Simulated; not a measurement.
Isoelectronic series with 6 electrons, each ion in its NIST ground configuration. Method: scalar-relativistic Kohn-Sham, PBE, spin-polarised, spherical densities, finite nucleus; open shells are filled with parallel spins first (spin-orbit coupling, left out, can overturn this in heavy ions); Fermi nuclear charge, rms radius of each element as measured or else 0.836 A^(1/3) + 0.57 fm; computed with a radial shooting solver on a logarithmic mesh with Libxc functionals. Total energies (hartree) and mean radii <r> (bohr):

| ion | configuration | E (hartree) | 2p up | 2s down | 2s up |
|---|---|---|---|---|---|
| Lu65+ | [He] 2s2 2p2 | -7874.9633 | 0.06962 | 0.07909 | 0.07895 |
| Os70+ | [He] 2s2 2p2 | -9149.2324 | 0.06438 | 0.07253 | 0.07241 |
| Tl75+ | [He] 2s2 2p2 | -10548.8663 | 0.05977 | 0.06670 | 0.06660 |
| Rn80+ | [He] 2s2 2p2 | -12084.6107 | 0.05569 | 0.06146 | 0.06138 |
| Pa85+ | [He] 2s2 2p2 | -13770.7967 | 0.05205 | 0.05670 | 0.05663 |
| Cm90+ | [He] 2s2 2p2 | -15623.3841 | 0.04877 | 0.05234 | 0.05228 |
| Md95+ | [He] 2s2 2p2 | -17663.9184 | 0.04579 | 0.04831 | 0.04826 |
| Sg100+ | [He] 2s2 2p2 | -19918.9408 | 0.04309 | 0.04454 | 0.04450 |

Cost: 8 timed runs behind this took 0.08 to 0.09 s of wall time each (median 0.09 s), on one thread (processor not recorded).
